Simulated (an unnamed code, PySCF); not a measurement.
Breaking the Pb1–H2 bond in H3NPb (SMILES [NH2][PbH]) (multiplicity 1 held, fragments rigid). Energies count from the point at 1.865 Å.
Geometry at that point (charge 0, multiplicity 1):
```json
[
 {"atom": "Pb", "x (Å)": "-0.0569", "y (Å)": "0.1346", "z (Å)": "0.1663"},
 {"atom": "H", "x (Å)": "-0.7454", "y (Å)": "1.2445", "z (Å)": "-1.1645"},
 {"atom": "N", "x (Å)": "0.5644", "y (Å)": "-1.2798", "z (Å)": "-1.2998"},
 {"atom": "H", "x (Å)": "0.4288", "y (Å)": "-1.1744", "z (Å)": "-2.2940"},
 {"atom": "H", "x (Å)": "1.0352", "y (Å)": "-2.1459", "z (Å)": "-1.0822"}
]
```

R- and RO- levels are restricted; in cc, def2 and unpolarised 6-31G sets they are followed outwards from rest. U- levels take the lowest unrestricted solution at each point, which mixes spins at long bonds. Active spaces are followed from a long bond inwards. Levels need not reach the same state.

Frozen-core correlation. Filled d and f shells under p-block atoms count as core. Rows in LANL2DZ carry no dispersion term and start afresh at each structure. LANL2DZ brings its own core potentials from Na on.

Run with the unnamed code with Gaussian orbitals; PySCF for LANL2DZ rows.  In def2 rows elements past Kr take small-core potentials, without spin–orbit coupling.

```json
[
 {"level": "R-HF/def2-TZVPP", "energy at R = 5.967 Å (kJ/mol)": "514.5"},
 {"level": "U-PBE/def2-TZVPP", "energy at R = 5.967 Å (kJ/mol)": "256.5"},
 {"level": "R-r2SCAN/def2-TZVPP", "energy at R = 5.967 Å (kJ/mol)": "368.8"},
 {"level": "U-B3LYP/LANL2DZ", "energy at R = 5.967 Å (kJ/mol)": "269.8"},
 {"level": "U-MP2/def2-TZVPP", "energy at R = 5.967 Å (kJ/mol)": "[?]"},
 {"level": "R-SCS-MP2/def2-TZVPP", "energy at R = 5.967 Å (kJ/mol)": "[?]"},
 {"level": "R-CCSD/def2-TZVPP", "energy at R = 5.967 Å (kJ/mol)": "283.3"},
 {"level": "FIC-MRCISD on CASSCF(2,2)/def2-TZVPP", "energy at R = 5.967 Å (kJ/mol)": "250.9"},
 {"level": "FIC-MRCISD+Q on CASSCF(2,2)/def2-TZVPP", "energy at R = 5.967 Å (kJ/mol)": "255.5"}
]
```

At this distance R-CCSD ends too high (283.3 kJ/mol, against 255.5 from FIC-MRCISD+Q), which is a failure of coupled cluster on a closed-shell reference and not the bond's true energy.

Q: Some entries are withheld; supply them.

A: 
- U-MP2/def2-TZVPP, energy at R = 5.967 Å (kJ/mol): 237.8
- R-SCS-MP2/def2-TZVPP, energy at R = 5.967 Å (kJ/mol): 345.1

Doubts at one or more of the structures used: a restricted determinant that unrestricted orbitals would lower (R-HF/def2-TZVPP, R-r2SCAN/def2-TZVPP, R-SCS-MP2/def2-TZVPP, R-CCSD/def2-TZVPP); a spin-contaminated determinant (U-PBE/def2-TZVPP, U-B3LYP/LANL2DZ, U-MP2/def2-TZVPP); other coupled-cluster roots lie near (R-CCSD/def2-TZVPP); T1 above 0.05 (R-CCSD/def2-TZVPP).
